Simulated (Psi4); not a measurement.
Here is a job for Psi4.
```
memory 2 GB

molecule mol {
-1 1
O     0.275249   -0.584207   -0.623035
C     0.094019    0.903338   -0.294032
C     1.024605   -1.203596    0.342290
C    -1.279346    1.022850    0.395882
H    -0.065096    1.311894   -1.335595
H     1.248775   -2.231603    0.010340
H     1.982234   -0.682047    0.532920
H     0.501825   -1.276230    1.317668
H    -2.141258    0.558954   -0.131568
H    -1.248100    0.571009    1.396632
H    -1.516041    2.086133    0.529044
}

set {
  basis sto-3g
  reference rhf
  freeze_core true
  mp2_type conv
  scf_type pk
  puream true
  d_convergence 1e-8
}

energy('ccsd(t)')
print_variables()
```

Question: What does this run give for the MP2 correlation energy, number of basis functions, total energy?

Answer: 
- MP2 correlation energy: -0.1780 Eh
- number of basis functions: 27
- total energy: -190.1081 Eh

A gas-phase anion may not be bound at this level; its values then depend on the basis.
